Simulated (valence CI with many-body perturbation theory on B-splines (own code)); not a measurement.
From CI to CI+MBPT in Rn⁶³⁺

Computed by relativistic CI+MBPT: five valence electrons over a frozen Dirac-Fock core [Ar], radial functions for each j: 7 s, 7 p, 8 d, 6 f, 4 g, 1 h, with the one-electron correlation potential Σ1 (screened to all orders), the two-electron term Σ2, the three-electron term Σ3, Breit, model QED; selected single and double excitations, second order for the rest (own B-spline code, finite nucleus).

No measured spectrum was set against this ion. As an estimate, large intervals hold to a few tenths of a per cent, small ones and those within an open d or f shell to about a per cent. The list stops below the first excitations out of the core. Only levels of the ground parity were solved; by the run's estimate the other parity begins above the list, which can be wrong where configurations are misplaced.

Each rung adds one term. CI alone is the Dirac-Coulomb CI over the frozen core; QED comes last and gives the full result, which names the levels. Energies are above (3d3/2^4 3d5/2) J=5/2 on the same rung, in cm⁻¹.

Levels are named by their leading jj configuration (3d3/2^4 stands for four electrons in 3d with j = 3/2), which in mixed levels can hold well under half, so a name can repeat and another be missing. Letters in brackets count levels of one name in rising energy.

```tsv
Level	CI alone	+ Σ1	+ Σ2	+ Σ3	+ Breit	Full
(3d3/2^3 3d5/2^2) J=5/2 [a]	1054530	1057670	1065390	1067120	1044600	1047600
(3d3/2^3 3d5/2^2) J=7/2 [a]	1172970	1176130	1182010	1183270	1150830	1153820
(3d3/2^3 3d5/2^2) J=11/2	1197430	1200600	1209900	1209720	1156770	1159760
(3d3/2^3 3d5/2^2) J=3/2 [a]	1187330	1190500	1194270	1194700	1174850	1177840
(3d3/2^3 3d5/2^2) J=9/2	1250170	1253360	1259290	1260080	1219070	1222070
(3d3/2^3 3d5/2^2) J=5/2 [b]	1287030	1290250	1292180	1294010	1262040	1265050
(3d3/2^3 3d5/2^2) J=7/2 [b]	1329210	1332440	1334800	1334770	1301830	1304830
(3d3/2^3 3d5/2^2) J=1/2	1331300	1334590	1334660	1336130	1313040	1316100
(3d3/2^3 3d5/2^2) J=3/2 [b]	1507250	1510600	1508440	1509460	1491760	1494820
(3d3/2^2 3d5/2^3) J=5/2 [a]	2207740	2214010	2226560	2228430	2183920	2189900
(3d3/2^2 3d5/2^3) J=11/2	2320420	2326740	2341810	2342480	2267440	2273430
(3d3/2^2 3d5/2^3) J=7/2 [a]	2307020	2313340	2324510	2326280	2270770	2276760
(3d3/2^2 3d5/2^3) J=9/2 [a]	2336470	2342800	2354990	2356280	2289400	2295390
(3d3/2^2 3d5/2^3) J=13/2	2381540	2387890	2404040	2403880	2311290	2317280
(3d3/2^2 3d5/2^3) J=1/2	2375530	2381890	2389080	2391130	2349640	2355630
(3d3/2^2 3d5/2^3) J=3/2 [a]	2387120	2393470	2401800	2402770	2359560	2365560
(3d3/2^2 3d5/2^3) J=5/2 [b]	2403550	2409900	2417770	2419250	2365470	2371460
(3d3/2^2 3d5/2^3) J=9/2 [b]	2459870	2466240	2476920	2477210	2414260	2420260
(3d3/2^2 3d5/2^3) J=7/2 [b]	2489020	2495400	2502330	2503440	2437340	2443330
(3d3/2^2 3d5/2^3) J=3/2 [b]	2505600	2511970	2515820	2516540	2461120	2467090
```

Question: How does the ionisation energy move along the ladder, and which term matters most?

Answer: CI alone 6954.2, + Σ1 6956.5, + Σ2 6967.8, + Σ3 6968.0, + Breit 6964.2, + QED 6964.3 eV. The largest step is Σ2, 11.3 eV. NIST lists 6964 ± 19 eV (theoretical).

The run behind this took 1.8 min of wall time on one thread of Intel Xeon 6975P-C (Granite Rapids). The host was shared, so the time is rough.
